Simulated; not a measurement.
Reactions of `[CH3][AlH][O][SiH2]O`.

Isolated molecules relaxed with PBE0-D4/def2-TZVP; ΔE leaves out vibrations. CCSD(T)/CBS is the MP2 limit (def2-TZVPP, def2-QZVPP) plus CCSD(T) − MP2 in def2-TZVPP, frozen cores. This one scheme is used for every species. For Ga outer-core shells are correlated without core-valence functions, which leaves a few kJ/mol of doubt a bond. Scalar relativity is left out up to krypton. One conformer a species, not always the lowest.

Task: Order these by ΔE at CCSD(T)/CBS, lowest first. (Best estimate.)
A. `[CH3][AlH][O][SiH2]O` + `[NH2][GaH][OH]` → `[NH2][GaH][O][SiH2]O` + `[CH3][AlH][OH]`
B. `[CH3][AlH][O][SiH2]O` + `CN(C)C` → `[CH3][AlH][O][SiH3]` + `CN(C)CO`
C. `[CH3][AlH][O][SiH2]O` + `COC(=O)O` → `COC(=O)OC` + `O[SiH2][O][AlH2]`
D. `[CH3][AlH][O][SiH2]O` + `F[SiH2]C[SiH3]` → `[CH3][AlH][SiH2]F` + `O[SiH2]OC[SiH3]`
E. `[CH3][AlH][O][SiH2]O` + `C[SiH]1[SiH2][SiH2]1` → `[CH3][AlH][O][SiH2]C` + `O[SiH]1[SiH2][SiH2]1`
F. `[CH3][AlH][O][SiH2]O` + `BO` → `B[O][AlH][CH3]` + `O[SiH2]O`

Result: A (-1.6 kJ/mol), F (+22.9 kJ/mol), E (+37.6 kJ/mol), C (+90.9 kJ/mol), B (+176.9 kJ/mol), D (+310.9 kJ/mol).

Largest T1 diagnostic: 0.015, for `O[SiH]1[SiH2][SiH2]1`.

Wall times of runs on species here (5 to 14 atoms): PBE0-D4/def2-TZVPP single point (19 runs), 0.65 to 6 s each; PBE0-D4/def2-TZVP vibrational analysis (14 runs), 13 s to 3.6 min each. They ran on 2 to 4 threads of various AMD EPYC, Arm Neoverse and Intel Xeon processors (where recorded). Some hosts were shared, and the program was a development build.
